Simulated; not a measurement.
CH$_{5}$AlBN, SMILES `[NH2][Al]1[BH][CH2]1`, one more setting.

```yaml
crystal:
  periodic: [false, false, false]
  atoms:
    - {symbol: N, position_ang: [-0.735334, 1.527428, -1.173953]}
    - {symbol: Al, position_ang: [0.466276, 0.357920, -0.622216]}
    - {symbol: B, position_ang: [1.356704, -1.082574, 0.366428]}
    - {symbol: C, position_ang: [0.023957, -1.015275, 0.966797]}
    - {symbol: H, position_ang: [-0.685834, 2.003842, -2.059966]}
    - {symbol: H, position_ang: [-1.540785, 1.841034, -0.656741]}
    - {symbol: H, position_ang: [2.362229, -1.602785, 0.716683]}
    - {symbol: H, position_ang: [-0.900218, -0.568682, 0.546527]}
    - {symbol: H, position_ang: [-0.258496, -1.507209, 1.899140]}
basis:
  gaussian: {orbitals: cc-pVTZ-DK}
magnetization: {spin_polarized: true, initial_magnetization: 2}
hamiltonian: {xc: {name: B97M-V}}
```

```sh
$ dft run in.yaml --threads 2 --pin off --events-out ev --progress --plain --max-ram 4352MiB
```

Output, abridged:

```
Functional definition: B97M-V
1126 factors; their error is unknown
mean field evaluation 1: about -9871.3883 eV, gradient 6.2e1 eV
mean field evaluation 2: about -9813.7838 eV, gradient 1.1e2 eV
mean field evaluation 4: about -9883.2222 eV, gradient 3.0e1 eV
mean field evaluation 8: about -9890.7010 eV, gradient 7.2e-1 eV
mean field evaluation 16: about -9890.6897 eV, gradient 3.8e-2 eV
mean field -9890.68970791 eV, -363.4761426156 hartree, gradient 1.9e-5 eV, S^2 2.007695; 8 other end points of the search recorded, 0 dependent functions left out
reference -9890.68977366 eV, -363.4761450318 hartree; 19, 17 occupied and 175, 177 virtual orbitals, 1126 factors
Total energy: -9890.68977366 eV, -363.4761450318 hartree
Relativity: scalar
```

It took 31 s on 2 threads of an Arm Neoverse V2 on a shared host, with 0.49 GiB of host memory at the peak.
